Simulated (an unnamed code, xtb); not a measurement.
Zero-point energy: GFN2-xTB against PBE0-D3(BJ) for 7 heavy main-group (beyond krypton) species (kcal/mol; each level at its own relaxed geometries; xtb for GFN2-xTB; the unnamed code for the rest; where no basis is named, def2-TZVP with def2 ECPs; DFT functionals carry a dispersion term only where D3 is named).

```json
[
 {"species": "SnF3Cl, singlet", "quantity": "harmonic zero-point energy", "GFN2-xTB": "2.79", "PBE0-D3(BJ)": "4.58", "GFN2-xTB − PBE0-D3(BJ)": "-1.80"},
 {"species": "TeO2, singlet", "quantity": "harmonic zero-point energy", "GFN2-xTB": "2.65", "PBE0-D3(BJ)": "3.03", "GFN2-xTB − PBE0-D3(BJ)": "-0.37"},
 {"species": "[AlI2]+, singlet", "quantity": "harmonic zero-point energy", "GFN2-xTB": "1.60", "PBE0-D3(BJ)": "1.36", "GFN2-xTB − PBE0-D3(BJ)": "+0.24"},
 {"species": "BI3, singlet", "quantity": "harmonic zero-point energy", "GFN2-xTB": "3.13", "PBE0-D3(BJ)": "3.11", "GFN2-xTB − PBE0-D3(BJ)": "+0.02"},
 {"species": "In(CH3)2(OH), singlet", "quantity": "harmonic zero-point energy", "GFN2-xTB": "49.68", "PBE0-D3(BJ)": "52.59", "GFN2-xTB − PBE0-D3(BJ)": "-2.90"},
 {"species": "SnI2, singlet", "quantity": "harmonic zero-point energy", "GFN2-xTB": "0.69", "PBE0-D3(BJ)": "0.64", "GFN2-xTB − PBE0-D3(BJ)": "+0.06"},
 {"species": "InI3, singlet", "quantity": "harmonic zero-point energy", "GFN2-xTB": "1.14", "PBE0-D3(BJ)": "1.10", "GFN2-xTB − PBE0-D3(BJ)": "+0.04"}
]
```

Over these rows GFN2-xTB lies above PBE0-D3(BJ) in 4 and below it in 3. Mean signed difference -0.67 kcal/mol (median +0.02), mean absolute 0.78 kcal/mol. Range: -2.90 (In(CH3)2(OH), singlet) to +0.24 ([AlI2]+, singlet); the mean absolute value is 8.2 % of the mean PBE0-D3(BJ) value.

PBE0-D3(BJ) is itself an approximate functional, so these are differences between two approximations. How the rows were picked: each rests on the lowest structure that PBE0-D3(BJ) found for a species, here main-group singlets alone, and only if it has the bonds drawn (isomer and cluster sets apart). 9 such values of this class stand on points that pass the checks (modes over 15 cm⁻¹, clear bonding, no singlet with degenerate open orbitals and, where defined, T1 under 0.022 for singlets or 0.03 for open shells and <S²> within 0.1 of the pure value); species with a large T1 in CCSD(T) are not taken. For 7 of them GFN2-xTB reaches like points (same bonds, angles within 12°, torsions within 30°, angle sums at three-coordinate atoms within 8°) that pass too; the other 2 are left out, so the spread may be understated. All of them are shown. Differences are taken before rounding.
